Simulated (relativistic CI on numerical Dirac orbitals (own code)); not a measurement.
Method of calculation: Dirac-Coulomb-Breit CI, KLI orbitals optimised for each configuration, QED by a radiative potential, unscaled Slater integrals (own radial code, finite nucleus).

Configurations in the expansion (outside the closed core [Ne]): 3s2 3p6, 3s2 3p5 3d, 3s 3p6 3d, 3s2 3p5 4s, 3s2 3p5 4p, 3s2 3p5 4d, 3s2 3p5 4f, 3s 3p6 4s, 3s 3p6 4p, 3s2 3p5 5s, 3p6 3d 4p, 3s 3p6 4d, 3s 3p6 4f, 3s2 3p5 5p, 3s2 3p5 5d, 3s2 3p5 5f, 3s2 3p5 5g, 3s2 3p5 6s, 3s2 3p5 6p, 3s 3p6 5s, 3s2 3p5 6d, 3s 3p6 5p, 3p6 3d2, 3p5 3d3, 3p5 3d2 4s, 3p5 3d2 4p, 3p5 3d2 4d, 3p5 3d2 4f, 3p6 3d 4s, 3p5 3d 4s2, 3p5 3d 4s 4p, 3p5 3d 4s 4d, 3p5 3d 4s 4f. Double excitations out of closed p, d and f shells are left out; levels of such configurations are missing from the list, as are those of other unlisted configurations, and high levels can miss mixing partners. These lack a partner that the ground configuration has and come out too high: 3s2 3p5 5s, 3s2 3p5 5p, 3s2 3p5 5d, 3s2 3p5 5f, 3s2 3p5 5g.

At this charge energies of transitions that change n are usually good to better than 1 %, and those within a shell (Δn = 0) to a few per cent.

Outline of the computed level scheme of Cn XCV. Lowest level of each configuration: 3s2 3p6 1S_0 at 0.00 eV; 3s2 3p5 3d 3P°_0 at 413.06 eV; 3s 3p6 3d 3D_1 at 3777.88 eV; 3s2 3p5 4s 3P°_2 at 5715.93 eV; 3s2 3p5 4p 3P_1 at 5878.13 eV; 3s2 3p5 4d 3P°_0 at 7210.94 eV; 3s2 3p5 4f 3D_1 at 7577.24 eV; 3p6 3d2 3F_2 at 7584.14 eV; 3p5 3d3 3D°_2 at 8003.53 eV.

Some strong electric-dipole decays among the lowest 45 levels: 3s2 3p5 4f 3G_4 → 3s2 3p5 3d 3F°_3 (1.3e+15 s⁻¹); 3s2 3p5 4f 3G_5 → 3s2 3p5 3d 3F°_4 (1.3e+15 s⁻¹); 3s2 3p5 4d 1P°_1 → 3s2 3p6 1S_0 (1.3e+15 s⁻¹); 3s2 3p5 4f 3F_4 → 3s2 3p5 3d 3D°_3 (1.1e+15 s⁻¹); 3s2 3p5 4f 1F_3 → 3s2 3p5 3d 1D°_2 (1.1e+15 s⁻¹); 3s2 3p5 4f 1D_2 → 3s2 3p5 3d 1P°_1 (1.0e+15 s⁻¹); 3s2 3p5 4f 3F_3 → 3s2 3p5 3d 3D°_2 (1.0e+15 s⁻¹); 3s2 3p5 4f 3D_2 → 3s2 3p5 3d 3P°_1 (8.0e+14 s⁻¹).

LS names give the leading component of a level, which can be under half, so a name can repeat, a term be missing and a line seem to break the LS rules.

The run behind this needed 4.8 s of wall time on one thread of Arm Neoverse V1. The host was shared, so the time is rough.
